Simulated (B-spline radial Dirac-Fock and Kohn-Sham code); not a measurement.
# Photoelectron lines of Db⁴⁺ at 8230 eV

System: the Db⁴⁺ ion, [Rn] 5f14 6d1 (predicted ground configuration).

The computed values come from a radial atomic solver: the independent-particle Dirac-Slater model, thresholds from Dirac-Fock. The asymmetry parameter β is from the dipole term alone. Kinetic energies are from the vacuum level. Open shells are spread statistically over j, without multiplet splitting.

```
subshell  electrons  binding (eV)  kinetic (eV)  σ (kb)     β
   3p1/2          2        8035.7         194.3    9.99  0.53
   3p3/2          4        6242.1        1987.9    30.1  1.22
   3d3/2          4        5528.8        2701.2    37.8  1.06
   3d5/2          6        5201.9        3028.1    48.4  1.20
      4s          2        2403.9        5826.1    2.71  1.55
   4p1/2          2        2182.7        6047.3    3.62  1.66
   4p3/2          4        1681.4        6548.6    8.51  1.63
   4d3/2          4        1338.1        6891.9    7.79  1.41
   4d5/2          6        1251.9        6978.1    9.97  1.36
   4f5/2          6         798.9        7431.1    2.72  1.00
   4f7/2          8         775.0        7455.0    3.25  0.95
      5s          2         621.5        7608.5   0.838  1.58
   5p1/2          2         526.0        7704.0    1.05  1.71
   5p3/2          4         393.1        7836.9    2.27  1.69
   5d3/2          4         252.7        7977.3    1.75  1.46
   5d5/2          6         233.0        7997.0    2.20  1.37
   5f5/2          6         71.79        8158.2   0.426  1.00
   5f7/2          8         68.54        8161.5   0.497  0.94
      6s          2         135.0        8095.0   0.186  1.59
   6p1/2          2         102.0        8128.0   0.204  1.72
   6p3/2          4         77.22        8152.8   0.385  1.70
   6d3/2        0.4         43.58        8186.4  0.0181  1.47
   6d5/2        0.6         42.20        8187.8  0.0221  1.37
```

Branching ratios of the spin-orbit partners (statistical value in brackets): 3p 3.01 (2.00), 3d 1.28 (1.50), 4p 2.35 (2.00), 4d 1.28 (1.50), 4f 1.19 (1.33), 5p 2.16 (2.00), 5d 1.26 (1.50), 5f 1.17 (1.33), 6p 1.89 (2.00), 6d 1.22 (1.50).

Run: 8.7 s of CPU time on 1 thread of Intel(R) Xeon(R) 6975P-C (shared host), peak memory 0.51 GiB.
